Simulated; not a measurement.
The protactinium ion Pa2+, 89 electrons, occupied as [Rn] 5f2 6d1.

Method: scalar-relativistic Kohn-Sham, PBEsol, spin-unpolarised, spherical densities, finite nucleus; Fermi nuclear charge, rms radius 5.6995 fm; computed with a radial shooting solver on a logarithmic mesh with Libxc functionals.

Energy parts (eV):
| part | energy |
|---|---|
| total | -739693.45 |
| kinetic | 864864.73 |
| electron-nucleus | -1867059.11 |
| Hartree | 274896.65 |
| exchange-correlation | -12395.73 |

Orbitals (lengths in bohr, moments of r in powers of bohr; <r^-3> diverges for s and p1/2):
orbital  occ.  eigenvalue (eV)  <r^-3>
1s          2        -112865.0       -
2s          2        -21028.14       -
2p          6        -17551.83   45320
3s          2        -5298.402       -
3p          6        -4330.047   10940
3d         10        -3472.176    1229
4s          2        -1349.000       -
4p          6        -1032.316    2860
4d         10        -707.7257   291.9
4f         14        -361.8034   64.74
5s          2        -307.0212       -
5p          6        -209.7016   665.9
5d         10        -105.9249   54.74
5f          2         -15.1079   4.805
6s          2         -58.5150       -
6p          6         -35.2280   107.5
6d          1         -13.9770   4.842

The highest occupied level is 6d at -13.977 eV. The electron density at the nucleus is 6.289e+06 e/bohr^3 (large components only). Summed over all electrons, <r^2> = 62.38 bohr^2, which gives a Langevin (diamagnetic) susceptibility term of -49.4 x 10^-6 cm^3/mol. The density falls to 0.001 e/bohr^3 at r = 4.09 bohr.

Run time: the calculation behind this took 0.18 s of wall time on one thread (processor not recorded).
